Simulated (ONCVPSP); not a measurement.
## Pseudopotential generation for Np (Z = 93): ONCV, LDA (Perdew-Wang 92), scalar-relativistic.

* Element: Np
* Generator: ONCVPSP 4.0.1
* Type: optimised norm-conserving Vanderbilt (ONCV)
* Functional: LDA (Perdew-Wang 92)
* Relativity: scalar-relativistic
* Frozen core: [Xe] 4f14 5d10
* Valence charge: 15
* Reference configuration: 5f5 6s2 6p6 7s2
* Partial waves: 6s+7s: rc 2.10 bohr, ncon 4, nbas 7, qcut 4.5 1/bohr, 3 projectors, debl 4 Ha; 6p: rc 2.95 bohr, ncon 5, nbas 9, qcut 5.9 1/bohr, 2 projectors, debl 1.9 Ha; d scattering state at 0.06 Ha: rc 3.15 bohr, ncon 3, nbas 6, qcut 3.3 1/bohr, 2 projectors, debl 2.3 Ha; 5f: rc 1.60 bohr, ncon 3, nbas 7, qcut 8.8 1/bohr, 2 projectors, debl 0.6 Ha
* Local potential: polynomial inside 1.50 bohr (lpopt 5, dvloc0 1 Ha)
* Core correction: Teter function, fcfact 3.75, rcfact 1.4

In the d channel the program set the typed energies aside and used 0.050, 2.350 Ha.

All-electron outer shells of the reference configuration (LDA (PZ), scalar-relativistic, ld1.x):

| shell | level (eV) | outermost node (bohr) | outermost maximum (bohr) |
| --- | --- | --- | --- |
| 6s | -47.42 | 0.76 | 1.32 |
| 6p | -22.01 | 0.87 | 1.60 |
| 7s | -4.02 | 1.73 | 3.51 |
| 5f | -1.54 | 0.43 | 1.03 |

Q: Does the generator finish with these settings?

A: Yes, a potential is produced and its reference levels are reproduced.

Q: Estimate the cutoffs (Ha) at which the residual kinetic energy of the hardest occupied pseudo-wave falls to 1 and 0.1 mHa per electron.

A: 34 Ha and 40 Ha.

Q: What does a ghost test show?

A: No bound ghost flagged; GHOST(+) flagged for p at 99.9 eV, s at 140.2 eV, d at 189.0 eV.

Q: Which valence shell sets the plane-wave cutoff?

A: 5f: 34 Ha for 1 mHa per electron, against 10 Ha for 6s.

4 of 4 tests not solved or not reliable.

Time and hardware: the ONCVPSP run behind this needed 3.9 s of wall time on one thread (processor not recorded).
